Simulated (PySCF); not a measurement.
C$_{3}$H$_{8}$O$_{2}$Si, singlet, geometry from GFN2-xTB; BHANDHLYP/6-31G (PySCF).

This input is right and runs as meant.

Input for PySCF:
```python
from pyscf import gto, scf, dft

mol = gto.Mole()
mol.atom = '''
    C     2.464468   -0.370701    0.270884
    C     1.297923   -0.859133   -0.120279
    Si   -0.352573    0.067196   -0.071716
    C    -1.616094   -0.903075    0.957793
    O    -0.993289    0.226234   -1.558445
    O    -0.129440    1.601908    0.462707
    H     2.558259    0.633256    0.654840
    H     3.382135   -0.937835    0.222264
    H     1.278173   -1.873505   -0.499587
    H    -2.521586   -0.323365    1.108567
    H    -1.223146   -1.168716    1.934957
    H    -1.897533   -1.822425    0.456773
    H    -0.740774    0.970199   -2.099199
    H     0.204544    1.753970    1.340920
'''
mol.basis = '6-31g'
mol.charge = 0
mol.spin = 0
mol.verbose = 4
mol.build()

mf = dft.RKS(mol)
mf.xc = 'bhandhlyp'
mf.kernel()
```

It converges to -558.84161 Eh.

Edit:
```diff
 mf = dft.RKS(mol)
-mf.xc = 'bhandhlyp'
+mf.xc = '50*HF + 0.5*B88, LYP'
 mf.kernel()
```

What happens when this is run?

Exact exchange was typed in per cent. The run doesn't converge: `SCF not converged.`.

Edit:
```diff
 mf = dft.RKS(mol)
-mf.xc = 'bhandhlyp'
+mf = mf.define_xc_('0.5*HF + 0.5*B88, LYP', xctype='GGA')
 mf.kernel()
```

What happens when this is run?

The hybrid was given through define_xc_ with an HF term. The run ends without an error, but the exact-exchange term is dropped: -531.45741 Eh against -558.84161 Eh for the correct input.
